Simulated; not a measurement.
Task: Excited configurations of Ra+: one electron is placed in a higher orbital outside [Rn]. The ground configuration is [Rn] 7s1. All-electron calculation, scalar-relativistic Kohn-Sham, PBE, spin-polarised, spherical densities, finite nucleus; open shells are filled with parallel spins first (spin-orbit coupling, left out, can overturn this in heavy ions); Fermi nuclear charge, rms radius 5.7211 fm. Program: a radial shooting solver on a logarithmic mesh with Libxc functionals. Excitation = E - E(ground); binding = E(ion) - E, where the ion is the core of charge +2; n* = 2/sqrt(2 binding) in atomic units, and the quantum defect is n - n*.

outer orbital  excitation (eV)  binding (eV)     n*  quantum defect  eigenvalue (eV)  <r> (bohr)
5f                       5.509         4.782  3.373           1.627           -2.388       4.844
6d                       1.637         8.655  2.508           3.492           -5.767       3.659
6f                       6.893         3.399  4.002           1.998           -2.497       9.474
7p                       3.070         7.222  2.745           4.255           -5.594       5.594
7f                       7.996         2.296  4.869           2.131           -1.785       15.86

Estimate the row for 7d.

Result: excitation (eV) 5.863; binding (eV) 4.429; n* 3.505; quantum defect 3.495; eigenvalue (eV) -3.411; <r> (bohr) 8.385. The Delta-SCF ionisation energy is 10.292 eV (NIST Atomic Spectra Database: 10.147 eV, measured). Self-interaction in the functional shifts the binding energies and quantum defects, so they are the method's values and not measured ones.

Cost: 8 timed runs behind this took 0.35 to 0.56 s of wall time each (median 0.42 s), on one thread (processor not recorded).
